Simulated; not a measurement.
# Nudged elastic band run: C2H9BClN

The input (input.yaml):

```yaml
crystal:
  periodic: [false, false, false]
  atoms:
    - { symbol: B, position_ang: [0.00462, -0.3496, 0.374386] }
    - { symbol: C, position_ang: [0.042923, 0.450607, 1.756643] }
    - { symbol: H, position_ang: [-0.839915, 0.287862, 2.385638] }
    - { symbol: H, position_ang: [0.929205, 0.208722, 2.358709] }
    - { symbol: H, position_ang: [0.087797, 1.526267, 1.565381] }
    - { symbol: C, position_ang: [1.271157, -0.199342, -0.587793] }
    - { symbol: H, position_ang: [1.210147, -0.808207, -1.497329] }
    - { symbol: H, position_ang: [1.366661, 0.837738, -0.920756] }
    - { symbol: H, position_ang: [2.214631, -0.448639, -0.083701] }
    - { symbol: Cl, position_ang: [-1.62396, -0.04022, -0.564382] }
    - { symbol: "N", position_ang: [-0.158208, -1.944482, 0.730549] }
    - { symbol: H, position_ang: [-0.271981, -2.484116, -0.125128] }
    - { symbol: H, position_ang: [0.647946, -2.306877, 1.236301] }
    - { symbol: H, position_ang: [-0.989923, -2.095211, 1.29788] }
basis:
  gaussian: { orbitals: def2-mTZVP }
hamiltonian:
  xc: pbe0
neb:
  order_check: false
  images: 5
  f_tol: 0.2
  max_iterations: 60
  final_atoms:
    - { symbol: B, position_ang: [0.02876583, -1.05419429, -0.82422921] }
    - { symbol: C, position_ang: [-0.15859251, 0.5442877, 2.88435121] }
    - { symbol: H, position_ang: [-0.61149925, 0.6149937, 3.87330983] }
    - { symbol: H, position_ang: [0.89859084, 0.80328419, 2.95034505] }
    - { symbol: H, position_ang: [-0.66149136, 1.23269243, 2.20563181] }
    - { symbol: C, position_ang: [1.42526412, -0.35430279, -0.88820788] }
    - { symbol: H, position_ang: [2.24143461, -0.98476983, -0.52547515] }
    - { symbol: H, position_ang: [1.66345819, -0.05230004, -1.91252197] }
    - { symbol: H, position_ang: [1.42361187, 0.56524359, -0.29493276] }
    - { symbol: Cl, position_ang: [-1.42220928, -0.16513443, -1.40002514] }
    - { symbol: "N", position_ang: [-0.17438635, -2.34080429, -0.34110694] }
    - { symbol: H, position_ang: [-1.07888909, -2.78450606, -0.30633427] }
    - { symbol: H, position_ang: [0.57947876, -2.9168708, -0.00107632] }
    - { symbol: H, position_ang: [-0.26243639, -0.47311709, 2.50666974] }
  initial_path:
    images:
      - { positions_ang: [[0.00462, -0.3496, 0.374386], [0.042923, 0.450607, 1.756643], [-0.839915, 0.287862, 2.385638], [0.929205, 0.208722, 2.358709], [0.087797, 1.526267, 1.565381], [1.271157, -0.199342, -0.587793], [1.210147, -0.808207, -1.497329], [1.366661, 0.837738, -0.920756], [2.214631, -0.448639, -0.083701], [-1.62396, -0.04022, -0.564382], [-0.158208, -1.944482, 0.730549], [-0.271981, -2.484116, -0.125128], [0.647946, -2.306877, 1.236301], [-0.989923, -2.095211, 1.29788]] }
      - { positions_ang: [[-0.0003755, -0.2438004, 0.24180999], [0.03164965, 0.32311189, 1.81242141], [-0.88791747, 0.11521631, 2.36385169], [0.88171594, -0.06633159, 2.3466329], [0.13706169, 1.38686564, 1.78996984], [1.30314491, -0.15343016, -0.67076208], [1.374903, -0.909586, -1.3170108], [1.31654023, 0.68991192, -1.22631161], [2.1889917, -0.12818065, -0.14959384], [-1.62607544, -0.05805016, -0.68800689], [-0.18072273, -1.87679959, 0.70402304], [-0.39498225, -2.49044187, -0.06946352], [0.45393333, -2.19094263, 1.37304207], [-0.70676707, -1.76304072, 1.41579581]] }
      - { positions_ang: [[-0.005371, -0.1380008, 0.10923398], [0.0203763, 0.19561679, 1.86819983], [-0.93591995, -0.05742939, 2.34206538], [0.83422688, -0.34138519, 2.33455681], [0.18632638, 1.24746429, 2.01455867], [1.33513283, -0.10751832, -0.75373116], [1.53965901, -1.01096499, -1.1366926], [1.26641947, 0.54208584, -1.53186722], [2.16335239, 0.19227771, -0.21548668], [-1.62819087, -0.07588031, -0.81163178], [-0.20323745, -1.80911719, 0.67749707], [-0.5179835, -2.49676775, -0.01379905], [0.25992066, -2.07500825, 1.50978313], [-0.42361114, -1.43087044, 1.53371162]] }
      - { positions_ang: [[-0.01036651, -0.03220119, -0.02334204], [0.00910296, 0.06812168, 1.92397824], [-0.98392242, -0.23007508, 2.32027906], [0.78673782, -0.61643878, 2.32248071], [0.23559106, 1.10806293, 2.23914751], [1.36712074, -0.06160648, -0.83670024], [1.70441501, -1.11234399, -0.9563744], [1.2162987, 0.39425975, -1.83742282], [2.13771309, 0.51273606, -0.28137952], [-1.63030631, -0.09371047, -0.93525667], [-0.22575218, -1.74143478, 0.65097111], [-0.64098475, -2.50309362, 0.04186543], [0.06590799, -1.95907388, 1.6465242], [-0.14045521, -1.09870016, 1.65162743]] }
      - { positions_ang: [[0.00267761, -0.37286556, -0.29030443], [-0.04679553, 0.22684369, 2.24410256], [-0.85978137, 0.05161452, 2.83795598], [0.82402216, -0.14319779, 2.53176882], [-0.06343641, 1.1496061, 2.22797561], [1.38650187, -0.15917192, -0.85386945], [1.88342155, -1.06981927, -0.81274132], [1.36535186, 0.24540649, -1.86245587], [1.89967935, 0.53023857, -0.28589727], [-1.56094063, -0.11751846, -1.09017949], [-0.20863024, -1.94122462, 0.32027843], [-0.78695287, -2.59689777, -0.07420114], [0.23709825, -2.27833952, 1.09732403], [-0.1811156, -0.89017247, 1.93664153]] }
      - { positions_ang: [[0.01572172, -0.71352993, -0.55726682], [-0.10269402, 0.38556569, 2.56422689], [-0.73564031, 0.33330411, 3.3556329], [0.8613065, 0.3300432, 2.74105694], [-0.36246389, 1.19114927, 2.21680371], [1.40588299, -0.25673736, -0.87103867], [2.06242808, -1.02729455, -0.66910823], [1.51440503, 0.09655323, -1.88748892], [1.66164561, 0.54774108, -0.29041501], [-1.49157495, -0.14132644, -1.24510232], [-0.19150829, -2.14101445, -0.01041425], [-0.93292098, -2.69070192, -0.1902677], [0.4082885, -2.59760516, 0.54812385], [-0.22177599, -0.68164478, 2.22165563]] }
      - { positions_ang: [[0.02876583, -1.05419429, -0.82422921], [-0.15859251, 0.5442877, 2.88435121], [-0.61149925, 0.6149937, 3.87330983], [0.89859084, 0.80328419, 2.95034505], [-0.66149136, 1.23269243, 2.20563181], [1.42526412, -0.35430279, -0.88820788], [2.24143461, -0.98476983, -0.52547515], [1.66345819, -0.05230004, -1.91252197], [1.42361187, 0.56524359, -0.29493276], [-1.42220928, -0.16513443, -1.40002514], [-0.17438635, -2.34080429, -0.34110694], [-1.07888909, -2.78450606, -0.30633427], [0.57947876, -2.9168708, -0.00107632], [-0.26243639, -0.47311709, 2.50666974]] }
```

Command:

```bash
$ dft run input.yaml --threads 4 --pin off --max-ram 5120MiB --backend cpu --events-out ev --progress --plain --runs-dir out
```

Output, in part (warnings, iteration lines, the closing report on the highest movable image, with atoms numbered from 0):

```
NEB end point (image 0): max|allowed force component| = 8.325e-3 eV/Å (the criterion of neb.relax_end_points is 4.000e-2)
NEB end point (image 6): max|allowed force component| = 1.825e-2 eV/Å (the criterion of neb.relax_end_points is 4.000e-2)
NEB iter   1: max|band force component| = 1.011e1 eV/Å  barrier→ = 7.9678 eV  barrier← = 8.3324 eV  Δτ_max = 0.1979 Å  (184 SCF iters)
NEB iter   2: max|band force component| = 3.690e0 eV/Å  barrier→ = 5.4264 eV  barrier← = 5.7909 eV  Δτ_max = 0.2000 Å  (146 SCF iters)
NEB iter   3: max|band force component| = 3.393e0 eV/Å  barrier→ = 4.2474 eV  barrier← = 4.6120 eV  Δτ_max = 0.2000 Å  (141 SCF iters)
NEB iter   4: max|band force component| = 1.501e0 eV/Å  barrier→ = 3.3047 eV  barrier← = 3.6692 eV  Δτ_max = 0.1991 Å  (137 SCF iters)
NEB iter   5: max|band force component| = 1.321e0 eV/Å  barrier→ = 2.7172 eV  barrier← = 3.0817 eV  Δτ_max = 0.2000 Å  (138 SCF iters)
NEB iter   6: max|band force component| = 1.125e0 eV/Å  barrier→ = 2.4818 eV  barrier← = 2.8463 eV  Δτ_max = 0.2000 Å  (139 SCF iters)
NEB iter   7: max|band force component| = 8.876e-1 eV/Å  barrier→ = 2.3542 eV  barrier← = 2.7187 eV  Δτ_max = 0.2000 Å  (138 SCF iters)
NEB iter   8: max|band force component| = 3.470e0 eV/Å  barrier→ = 2.4356 eV  barrier← = 2.8002 eV  Δτ_max = 0.0999 Å  (142 SCF iters)
NEB iter   9: max|band force component| = 2.518e0 eV/Å  barrier→ = 1.7521 eV  barrier← = 2.1166 eV  Δτ_max = 0.1010 Å  (138 SCF iters)
NEB iter  10: max|band force component| = 1.786e0 eV/Å  barrier→ = 1.2793 eV  barrier← = 1.6438 eV  Δτ_max = 0.1023 Å  (139 SCF iters)
NEB iter  11: max|band force component| = 1.564e0 eV/Å  barrier→ = 0.8229 eV  barrier← = 1.1875 eV  Δτ_max = 0.1977 Å  (138 SCF iters)
NEB iter  12: max|band force component| = 1.930e0 eV/Å  barrier→ = 0.5368 eV  barrier← = 0.9014 eV  Δτ_max = 0.1004 Å  (136 SCF iters)
NEB iter  13: max|band force component| = 5.997e-1 eV/Å  barrier→ = 0.5601 eV  barrier← = 0.9246 eV  Δτ_max = 0.1976 Å  (132 SCF iters)
NEB iter  14: max|band force component| = 1.057e0 eV/Å  barrier→ = 0.5263 eV  barrier← = 0.8908 eV  CI = image 4  Δτ_max = 0.1989 Å  (134 SCF iters)
NEB iter  15: max|band force component| = 1.355e0 eV/Å  barrier→ = 0.7242 eV  barrier← = 1.0887 eV  CI = image 4  Δτ_max = 0.1998 Å  (133 SCF iters)
NEB iter  16: max|band force component| = 2.105e0 eV/Å  barrier→ = 1.3049 eV  barrier← = 1.6694 eV  CI = image 4  Δτ_max = 0.2000 Å  (127 SCF iters)
NEB iter  17: max|band force component| = 2.577e0 eV/Å  barrier→ = 1.6383 eV  barrier← = 2.0029 eV  CI = image 4  Δτ_max = 0.1988 Å  (131 SCF iters)
NEB iter  18: max|band force component| = 1.921e0 eV/Å  barrier→ = 2.1076 eV  barrier← = 2.4721 eV  CI = image 4  Δτ_max = 0.1983 Å  (140 SCF iters)
NEB iter  19: max|band force component| = 1.644e0 eV/Å  barrier→ = 1.9396 eV  barrier← = 2.3041 eV  CI = image 4  Δτ_max = 0.2000 Å  (140 SCF iters)
NEB iter  20: max|band force component| = 1.158e0 eV/Å  barrier→ = 1.9442 eV  barrier← = 2.3087 eV  CI = image 4  Δτ_max = 0.1997 Å  (131 SCF iters)
NEB iter  21: max|band force component| = 1.336e0 eV/Å  barrier→ = 2.2651 eV  barrier← = 2.6297 eV  CI = image 4  Δτ_max = 0.1005 Å  (132 SCF iters)
NEB iter  22: max|band force component| = 1.790e0 eV/Å  barrier→ = 2.3042 eV  barrier← = 2.6687 eV  CI = image 4  Δτ_max = 0.0991 Å  (133 SCF iters)
NEB iter  23: max|band force component| = 5.763e-1 eV/Å  barrier→ = 2.1373 eV  barrier← = 2.5018 eV  CI = image 4  Δτ_max = 0.0569 Å  (128 SCF iters)
NEB iter  24: max|band force component| = 3.851e-1 eV/Å  barrier→ = 2.0888 eV  barrier← = 2.4533 eV  CI = image 4  Δτ_max = 0.0680 Å  (121 SCF iters)
NEB iter  25: max|band force component| = 1.071e-1 eV/Å  barrier→ = 2.0741 eV  barrier← = 2.4386 eV  CI = image 4  Δτ_max = 0.0000 Å  (259 SCF iters)
Total energy: -16902.18878223 eV, -621.1439810318 hartree
Atom 0 at    -0.037153    -0.484100     0.178819 Å, force    -0.053499    -0.069237     0.074562 eV/Å
Atom 1 at     0.032031     0.108473     1.941866 Å, force    -0.019030     0.023771    -0.086337 eV/Å
Atom 2 at    -0.872650     0.098466     2.554071 Å, force    -0.014113     0.010530     0.026650 eV/Å
Atom 3 at     0.910325    -0.124633     2.550068 Å, force     0.004506    -0.007045     0.001590 eV/Å
Atom 4 at     0.155108     1.133299     1.593373 Å, force    -0.011667    -0.002598     0.000883 eV/Å
Atom 5 at     1.336950    -0.119395    -0.508595 Å, force     0.010692    -0.005977     0.010059 eV/Å
Atom 6 at     2.199446    -0.537022     0.023131 Å, force    -0.000649    -0.000425     0.000009 eV/Å
Atom 7 at     1.357468    -0.521456    -1.527498 Å, force    -0.004194     0.006375     0.006488 eV/Å
Atom 8 at     1.491950     0.958860    -0.586774 Å, force     0.011110     0.005767     0.000011 eV/Å
Atom 9 at    -1.557713     0.283614    -0.532606 Å, force     0.027457     0.023827     0.032900 eV/Å
Atom 10 at    -0.266963    -2.007663     0.437109 Å, force     0.037665    -0.062678    -0.079169 eV/Å
Atom 11 at    -1.181137    -2.369985     0.201565 Å, force    -0.016913     0.048488     0.056370 eV/Å
Atom 12 at     0.465357    -2.633362     0.127628 Å, force     0.019189     0.028906     0.024560 eV/Å
Atom 13 at    -0.141919    -1.150593     1.474242 Å, force     0.009447     0.000296    -0.068576 eV/Å
Dipole moment:     0.309070    -0.458898     0.298654 e Å
```

The run converged. The threshold of 0.2 eV/Å is loose, so the images may lie well off the minimum-energy path. The profile has 2 maxima (images 1, 4) with wells between them (image 2): this band takes more than one step, which may be the mechanism or a detour left from its start path. Neighbouring images differ by up to 2.4 eV, so the band resolves the path poorly. The order of the point at the top wasn't checked. The orbitals stay closed-shell, which can raise the energy where a bond breaks towards radicals; this wasn't checked here.

Final band (atoms are numbered from 1 in the order of the input):

| image | path coordinate (Å) | energy (eV) | B1–C2 (Å) | N11–H14 (Å) | C2–H14 (Å) |
| --- | --- | --- | --- | --- | --- |
| 0 | 0.00 | 0.00 | 1.60 | 1.02 | 2.79 |
| 1 | 1.36 | 0.09 | 1.60 | 1.02 | 2.78 |
| 2 | 2.72 | 0.04 | 1.60 | 1.02 | 2.84 |
| 3 | 4.08 | 0.07 | 1.60 | 1.02 | 2.53 |
| 4 | 5.44 | 2.07 | 1.86 | 1.35 | 1.35 |
| 5 | 7.31 | -0.28 | 3.28 | 2.56 | 1.09 |
| 6 | 9.18 | -0.36 | 4.04 | 3.41 | 1.09 |

Time of the run: 4.4 min on 4 threads of Arm Neoverse V1, with other jobs on the host, peak memory 0.3 GiB.
